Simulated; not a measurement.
All-electron atom: Pd in [Kr] 4d10. Method: Dirac Kohn-Sham, PBEsol, spin-unpolarised, spherical densities, finite nucleus; Fermi nuclear charge, rms radius 4.5318 fm; computed with a radial shooting solver on a logarithmic mesh with Libxc functionals.

Normalised radial functions P(r) = r R(r) (large component), r in bohr:

r          3d3/2    5s1/2
0.001694  0.0000   0.0170
0.001973  0.0000   0.0193
0.002278  0.0001   0.0218
0.002631  0.0001   0.0245
0.003063  0.0001   0.0277
0.003537  0.0002   0.0310
0.004118  0.0003   0.0347
0.004756  0.0004   0.0385
0.005537  0.0005   0.0426
0.006394  0.0008   0.0467
0.007384  0.0012   0.0507
0.008597  0.0018   0.0548
0.009928  0.0026   0.0583
0.01156   0.0040   0.0613
0.01335   0.0058   0.0631
0.01542   0.0086   0.0636
0.01795   0.0128   0.0621
0.02073   0.0186   0.0583
0.02413   0.0276   0.0513
0.02786   0.0398   0.0412
0.03218   0.0569   0.0276
0.03746   0.0825   0.0093
0.04327   0.1160  -0.0113
0.05037   0.1644  -0.0355
0.05817   0.2258  -0.0589
0.06772   0.3107  -0.0814
0.07821   0.4135  -0.0975
0.09032   0.5402  -0.1048
0.1051    0.7000  -0.0993
0.1214    0.8735  -0.0790
0.1414    1.0723  -0.0411
0.1633    1.2634   0.0074
0.1886    1.4409   0.0620
0.2195    1.5919   0.1155
0.2535    1.6794   0.1501
0.2951    1.6941   0.1571
0.3408    1.6253   0.1285
0.3968    1.4685   0.0612
0.4582    1.2558  -0.0280
0.5292    1.0060  -0.1242
0.6161    0.7362  -0.2084
0.7115    0.5045  -0.2491
0.8283    0.3070  -0.2340
0.9566    0.1728  -0.1617
1.105     0.0868  -0.0429
1.286     0.0366   0.1116
1.485     0.0139   0.2624
1.729     0.0042   0.4037
1.997     0.0011   0.5056
2.306     0.0002   0.5679
2.685     0.0000   0.5882
3.101     0.0000   0.5671
3.61      0.0000   0.5100
4.169     0.0000   0.4339
4.853     0.0000   0.3429
5.605     0.0000   0.2570
6.473     0.0000   0.1793
7.535     0.0000   0.1122
8.703     0.0000   0.0655
10.13     0.0000   0.0332
11.7      0.0000   0.0156

3d3/2: eigenvalue -328.53 eV, 0 radial nodes, <r> = 0.356 bohr, 90 % of the charge inside 0.564 bohr. 5s1/2 (empty): eigenvalue -3.299 eV, 4 radial nodes at r = 0.0401, 0.160, 0.439, 1.15 bohr, <r> = 3.41 bohr, 90 % of the charge inside 5.30 bohr.

Cost: the run behind this took 0.19 s on one thread (processor not recorded).
